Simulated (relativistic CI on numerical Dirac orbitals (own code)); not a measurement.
**Fm XL: computed level list**

These numbers are calculated, not measured: Dirac-Coulomb-Breit CI, orbitals from a KLI potential per configuration, model QED, unscaled Slater integrals (own radial code, finite nucleus).

Configurations in the expansion (outside the closed core [Kr]): 4d10 4f14 5s, 4d10 4f14 5p, 4d10 4f14 5d, 4d10 4f13 5s2, 4d10 4f14 5f, 4d10 4f14 5g, 4d10 4f13 5s 5p, 4d10 4f13 5s 5d, 4d10 4f14 6s, 4d9 4f14 5s2, 4d10 4f14 6p, 4d10 4f13 5s 5f, 4d10 4f14 6d, 4d9 4f14 5s 5p, 4d10 4f13 5s 6s, 4d10 4f14 6f, 4d10 4f14 7s. Double excitations out of closed p, d and f shells are left out; levels of such configurations are missing from the list, as are those of other unlisted configurations, and high levels can miss mixing partners.

The lowest level is 4d10 4f14 5s 2S_1/2, with 100 % of that term; Hund's rules for 4d10 4f14 5s give 2S with J = 1/2, in agreement.

| No. | Configuration | Term | J | E (Ry) | % | Next component (%) |
| --- | --- | --- | --- | --- | --- | --- |
| 1 | 4d10 4f14 5s | 2S | 1/2 | 0.0000 | 100 |  |
| 2 | 4d10 4f14 5p | 2P° | 1/2 | 6.3156 | 100 |  |
| 3 | 4d10 4f14 5p | 2P° | 3/2 | 15.8297 | 100 |  |
| 4 | 4d10 4f13 5s2 | 2F° | 7/2 | 18.6164 | 100 |  |
| 5 | 4d10 4f13 5s2 | 2F° | 5/2 | 20.0300 | 100 |  |
| 6 | 4d10 4f13 5s 5p | 4D | 7/2 | 24.1705 | 32 | 26 4F |
| 7 | 4d10 4f13 5s 5p | 2G | 9/2 | 24.6449 | 40 | 34 4G |
| 8 | 4d10 4f13 5s 5p | 2G | 7/2 | 24.6455 | 33 | 28 4D |
| 9 | 4d10 4f13 5s 5p | 2D | 5/2 | 24.6706 | 37 | 26 2F |
| 10 | 4d10 4f14 5d | 2D | 3/2 | 25.5101 | 98 | 1 4d10 4f13 5s 5p 2D |
| 11 | 4d10 4f13 5s 5p | 4G | 5/2 | 25.6013 | 56 | 16 2F |
| 12 | 4d10 4f13 5s 5p | 2G | 7/2 | 26.0748 | 41 | 31 4G |
| 13 | 4d10 4f13 5s 5p | 2D | 5/2 | 26.0981 | 30 | 25 2F |
| 14 | 4d10 4f13 5s 5p | 4F | 3/2 | 26.1437 | 46 | 39 2D |
| 15 | 4d10 4f14 5d | 2D | 5/2 | 27.2668 | 100 |  |
| 16 | 4d10 4f13 5s 5p | 4G | 11/2 | 33.7394 | 100 |  |
| 17 | 4d10 4f13 5s 5p | 2D | 3/2 | 33.8673 | 72 | 25 4D |
| 18 | 4d10 4f13 5s 5p | 4D | 5/2 | 33.9098 | 39 | 30 2F |
| 19 | 4d10 4f13 5s 5p | 2F | 7/2 | 33.9772 | 34 | 29 4F |
| 20 | 4d10 4f13 5s 5p | 4F | 9/2 | 33.9864 | 56 | 26 2G |
| 21 | 4d10 4f13 5s 5p | 2D | 5/2 | 34.7424 | 70 | 19 2F |
| 22 | 4d10 4f13 5s 5p | 2G | 9/2 | 34.7937 | 72 | 16 4G |
| 23 | 4d10 4f13 5s 5p | 2F | 7/2 | 34.9872 | 70 | 15 2G |
| 24 | 4d10 4f13 5s 5p | 4D | 1/2 | 35.0488 | 100 |  |
| 25 | 4d10 4f13 5s 5p | 4D | 3/2 | 35.1981 | 60 | 26 4F |
| 26 | 4d10 4f13 5s 5p | 2G | 9/2 | 35.2767 | 62 | 33 4G |
| 27 | 4d10 4f13 5s 5p | 4F | 5/2 | 35.3689 | 50 | 19 4D |
| 28 | 4d10 4f13 5s 5p | 4F | 7/2 | 35.4036 | 32 | 28 4G |
| 29 | 4d10 4f13 5s 5p | 2D | 3/2 | 36.1219 | 73 | 25 4F |
| 30 | 4d10 4f13 5s 5p | 2G | 7/2 | 36.2341 | 70 | 16 2F |

Energies count from the lowest computed level; ° marks odd parity.

The mean weight of the leading LS term, summed over parents, in these 30 levels is 66 %, and that of the leading jj configuration (from the same eigenvectors) 99 %, so jj coupling describes them better and the LS labels are nominal.

At this charge energies of transitions that change n are usually good to better than 1 %, and those within a shell (Δn = 0) to a few per cent.

LS names give the leading component of a level, which can be under half, so a name can repeat, a term be missing and a line seem to break the LS rules.

Timing: the run behind this took 1.3 s of wall time on one thread of Intel Xeon Platinum 8375C (Ice Lake). The host was shared, so the time is rough.
